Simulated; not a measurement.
CH4BNO, SMILES `N=CBO`. The species carries charge 0 and has multiplicity 1.

Cartesian coordinates in Å:
```
N -1.202 0.427 -0.451
C -0.005 0.100 -0.733
B 0.891 -0.340 0.508
O 0.286 -0.317 1.702
H -1.746 0.703 -1.268
H 0.374 0.124 -1.763
H 2.035 -0.678 0.432
H -0.632 -0.020 1.573
```

(1) What are the harmonic wavenumbers in cm⁻¹ at PBE0-D4/def2-TZVP (finite differences of forces, unscaled)? (Best estimate.)

(2) Is this a minimum?

(3) Give the ideal-gas thermochemistry at 298.15 K and 1 bar (rigid rotor, harmonic oscillator; point group Cs, symmetry number 1).

## Answers

(1) Computed: 188, 251, 588, 648, 837, 852, 945, 1023, 1154, 1178, 1255, 1396, 1443, 1693, 2638, 3039, 3465, 3664.

(2) Yes, all 18 modes are real.

(3) Zero-point energy 157.0 kJ/mol; H(298) − E = 171.3 kJ/mol; entropy 281.9 J/(mol·K), of which translation 159.2, rotation 99.5, vibration 23.1; G(298) − E = 87.2 kJ/mol.

Wall-clock times of runs on this molecule (8 atoms): PBE0-D4/def2-TZVP relaxation, 23 s; PBE0-D4/def2-TZVP vibrational analysis, 78 s. They ran on 2 threads of Arm Neoverse V1. The hosts were shared, and the program was a development build.
